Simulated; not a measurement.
`C#CS[SiH3]` + `[OH][GaH][F]` → `[F][GaH][O][SiH3]` + `C#CS`  (ligand exchange at the Si–S bond)

Calculated with an electronic-structure code (gas phase, PBE0-D4/def2-TZVP geometries, no zero-point term in ΔE). CBS: MP2 limit from def2 TZ/QZ plus the TZ coupled-cluster correction, frozen cores. This one scheme is used for every species. Functionals use def2-TZVPP. For Ga outer-core shells are correlated without core-valence functions, which leaves a few kJ/mol of doubt a bond. Scalar relativity is left out up to krypton. One conformer a species, not always the lowest.

```csv
level,ΔE (kJ/mol)
BHLYP-D4,-55.4
MP2/def2-TZVPP,-42.7
```

**Question.** What does CCSD(T)/CBS give? (Estimate.)

**Answer.** The calculation gave: -43.9 kJ/mol. The listed levels differ from it by -11.5, 1.2 kJ/mol.

Largest T1 diagnostic among the species: 0.015.

From BLYP to BHLYP (50 % exact exchange), in def2-TZVPP and without D4, ΔE moves by −12.4 kJ/mol. Leaving LDA and LC-ωPBE aside and taking each functional with its dispersion term where it has one, the values, not all of them listed here, spread over 29.4 kJ/mol, from BHLYP-D4 to revPBE-D4. At CCSD(T), def2-SVP lies −8.0 kJ/mol from the extrapolated value and def2-TZVPP −3.3 kJ/mol.

CCSD(T)/CBS has its own doubt, a few kJ/mol and more with outer-core shells, so smaller differences from it don't rank the levels.

Wall-clock times of runs on species here (5 to 8 atoms): revPBE-D4/def2-TZVPP single point (4 runs), 1.5 to 2.7 s each on 2 threads; PBE0-D4/def2-TZVP vibrational analysis (4 runs), 32 s to 2.4 min each on 2 threads, plus one NVIDIA H100 GPU for one of the runs. They ran on AMD EPYC 7R13 or Arm Neoverse V1 (where recorded). Some hosts and some GPUs were shared, so the times are rough. The program was a development build.
